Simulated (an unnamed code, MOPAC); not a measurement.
Molecule: PbI, charge 0, multiplicity 2. SMILES: [I][Pb]
Geometry from a B3LYP-D3(BJ)/def2-TZVP (unnamed code) optimisation:
```xyz
2

Pb     0.0000     0.0000    -1.1115
I      0.0000     0.0000     1.7197
```
Charge 0, spin multiplicity 2.

Wanted: vertical electron affinity to the triplet, in eV. Terms: no spin-orbit coupling; def2 sets with scalar-relativistic core potentials past Kr; each state is the SCF solution reached for its charge and spin; LANL2DZ with its own core potentials from Na on; UHF or UKS for open shells. Ab initio and DFT rows: single points at B3LYP-D3(BJ) geometries (unnamed code). Semi-empirical rows: differences of heats of formation at the shared geometry for vertical values. The spin state of an ion or metal species was assumed, not searched.

```json
[
 {"species": "charge -1, triplet", "coefficient": "-1", "E at B3LYP/LANL2DZ (unnamed code), Eh": "-14.93974", "E at B3LYP/def2-TZVPD (unnamed code), Eh": "-490.84716", "heat of formation at PM6 (MOPAC), kcal/mol": "-37.23"},
 {"species": "charge 0, doublet", "coefficient": "+1", "E at B3LYP/LANL2DZ (unnamed code), Eh": "-14.88916", "E at B3LYP/def2-TZVPD (unnamed code), Eh": "-490.79283", "heat of formation at PM6 (MOPAC), kcal/mol": "43.01"}
]
```

 1 Eh = 27.2114 eV and 1 eV = 23.0605 kcal/mol.

Problem. Work the quantity out at each level.

Solution. 
- B3LYP/LANL2DZ: the sum of coefficient times E is 0.05058 Eh, or 1.376 eV. Result: 1.38 eV.
- B3LYP/def2-TZVPD: the sum of coefficient times E is 0.05433 Eh, or 1.478 eV. Result: 1.48 eV.
- PM6: the sum of coefficient times heat of formation is 80.24 kcal/mol, or 3.48 eV.
